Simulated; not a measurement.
Cost and result for the atomization energy of C3H3CuO2 (`C1=C[O][Cu-][O+]=C1`) (9 atoms, 9 bonds).

| atom | x (Å) | y (Å) | z (Å) |
| --- | --- | --- | --- |
| C1 | 0.204 | 0.047 | 0.679 |
| C2 | 1.086 | 0.620 | -0.248 |
| O3 | 1.002 | 0.695 | -1.507 |
| Cu4 | -0.624 | -0.143 | -2.072 |
| O5 | -1.638 | -0.841 | -0.606 |
| C6 | -1.020 | -0.605 | 0.470 |
| H7 | 0.516 | 0.118 | 1.714 |
| H8 | 1.989 | 1.073 | 0.187 |
| H9 | -1.516 | -0.965 | 1.383 |

The species carries charge 0 and has multiplicity 1. For Cu the d shell is correlated and the shells below it are frozen. Scalar relativity is left out up to krypton. Geometry: relaxed with PBE0-D4/def2-TZVP. Program: an electronic-structure code. All runs use 4 threads of an Arm Neoverse V1 on a shared host. Times are those of one run each, without the atoms' runs, and a repeat can differ threefold. Electronic energies, without spin–orbit coupling; frozen cores. CCSD(T)/CBS adds CCSD(T) − MP2 in def2-TZVPP to the MP2 limit, and its time is that of the two runs behind it. T1 = 0.025. With those shells the extrapolation isn't a true limit.

CCSD(T)/CBS is a level of theory with its own doubt, some kJ/mol a heavy atom from the limit and from the frozen cores, so smaller differences don't rank the functionals.

```
                           level  functions  wall time  atomization (kJ/mol)  difference from CCSD(T)/CBS  per bond
          LDA (SPW92)/def2-TZVPP        261      1.9 s                4583.4                        739.2      82.1
            revPBE-D4/def2-TZVPP        261      3.4 s                3895.5                         51.3       5.7
 PBE-D4/def2-TZVPP (with forces)        261      4.1 s                4029.0                        184.8      20.5
             BHLYP-D4/def2-TZVPP        261        6 s                3650.1                       -194.1     -21.6
              PBE0-D4/def2-TZVPP        261      6.5 s                3880.4                         36.2       4.0
         CAM-B3LYP-D4/def2-TZVPP        261        7 s                3865.3                         21.1       2.3
               B2PLYP/def2-TZVPP        261       11 s                3817.3                        -26.9      -3.0
             PBE-QIDH/def2-TZVPP        261       11 s                3832.4                        -11.8      -1.3
                CCSD(T)/def2-SVP        116       14 s                3691.3                       -152.9     -17.0
ωB97M-V/def2-TZVPP (with forces)        261       22 s                3865.4                         21.2       2.4
                  MP2/def2-QZVPP        475       35 s                3941.3                         97.1      10.8
              CCSD(T)/def2-TZVPP        261    6.7 min                3735.5                       -108.7     -12.1
               CCSD(T)/CBS(def2)          –    7.3 min                3844.2                          0.0       0.0
```

In def2-TZVPP, CCSD(T) changes the Hartree–Fock value by +1118.7 kJ/mol (the triples alone add +95.9 kJ/mol) and MP2 changes it by +1260.5 kJ/mol; breaking electron pairs costs correlation energy, which Hartree–Fock lacks. The D4 term adds +37.2 kJ/mol with B3LYP and +19.2 kJ/mol with PBE0; it sums over pairs of atoms, weighted by their polarisabilities, and B3LYP, whose exchange is more repulsive, gets the larger term. At CCSD(T), def2-SVP lies −152.9 kJ/mol from the extrapolated value and def2-TZVPP −108.7 kJ/mol: correlation converges slowly with the basis, and small sets miss more of it in the bonded molecule than in its fragments.

B3LYP here is the variant with VWN-RPA as its local correlation; programs differ in this.
